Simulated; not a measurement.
Results of a calculation; reference values are marked as such.
Isoelectronic series with 51 electrons, each ion in its NIST ground configuration. Level of theory: scalar-relativistic Kohn-Sham, LDA (Slater exchange, Perdew-Wang correlation), spin-polarised, spherical densities, finite nucleus; open shells are filled with parallel spins first (spin-orbit coupling, left out, can overturn this in heavy ions); Fermi nuclear charge, rms radius of each element as measured or else 0.836 A^(1/3) + 0.57 fm (a radial shooting solver on a logarithmic mesh with Libxc functionals). Total energies (hartree) and mean radii <r> (bohr) (* marks an orbital that is empty in some or all of the ions):

| ion | configuration | E (hartree) | 4f down* | 4f up | 4d down | 4d up | 4p down |
|---|---|---|---|---|---|---|---|
| Ho16+ | [Kr] 4d10 4f5 | -12521.0977 | 0.5984 | 0.5954 | 0.5648 | 0.5638 | 0.5357 |
| Er17+ | [Kr] 4d10 4f5 | -12976.2588 | 0.5744 | 0.5716 | 0.5491 | 0.5480 | 0.5228 |
| Tm18+ | [Kr] 4d10 4f5 | -13440.8900 | 0.5526 | 0.5500 | 0.5342 | 0.5331 | 0.5105 |
| Yb19+ | [Kr] 4d10 4f5 | -13914.9803 | 0.5327 | 0.5303 | 0.5201 | 0.5191 | 0.4986 |
| Lu20+ | [Kr] 4d10 4f5 | -14398.6725 | 0.5145 | 0.5122 | 0.5068 | 0.5057 | 0.4873 |
| Hf21+ | [Kr] 4d10 4f5 | -14892.0905 | 0.4976 | 0.4955 | 0.4941 | 0.4931 | 0.4765 |
| Ta22+ | [Kr] 4d10 4f5 | -15395.2587 | 0.4820 | 0.4800 | 0.4821 | 0.4810 | 0.4660 |
| W23+ | [Kr] 4d10 4f5 | -15908.2742 | 0.4675 | 0.4656 | 0.4706 | 0.4696 | 0.4560 |
| Re24+ | [Kr] 4d10 4f5 | -16431.2476 | 0.4539 | 0.4521 | 0.4597 | 0.4587 | 0.4464 |
| Os25+ | [Kr] 4d10 4f5 | -16964.2316 | 0.4412 | 0.4395 | 0.4492 | 0.4482 | 0.4371 |
| Ir26+ | [Kr] 4d10 4f5 | -17507.4114 | 0.4293 | 0.4277 | 0.4393 | 0.4383 | 0.4282 |
| Pt27+ | [Kr] 4d10 4f5 | -18060.8091 | 0.4181 | 0.4166 | 0.4297 | 0.4288 | 0.4197 |
| Au28+ | [Kr] 4d10 4f5 | -18624.5820 | 0.4075 | 0.4060 | 0.4206 | 0.4197 | 0.4114 |
| Hg29+ | [Kr] 4d10 4f5 | -19198.8044 | 0.3974 | 0.3961 | 0.4118 | 0.4110 | 0.4035 |
| Tl30+ | [Kr] 4d10 4f5 | -19783.6385 | 0.3880 | 0.3867 | 0.4035 | 0.4026 | 0.3958 |
| Pb31+ | [Kr] 4d10 4f5 | -20379.1615 | 0.3790 | 0.3777 | 0.3954 | 0.3946 | 0.3884 |
| Bi32+ | [Kr] 4d10 4f5 | -20985.5290 | 0.3704 | 0.3692 | 0.3877 | 0.3869 | 0.3812 |
| Po33+ | [Kr] 4d10 4f5 | -21602.8195 | 0.3622 | 0.3611 | 0.3802 | 0.3794 | 0.3743 |

Time and hardware: 18 timed runs behind this took 0.24 to 0.25 s of wall time each (median 0.24 s), on one thread (processor not recorded).
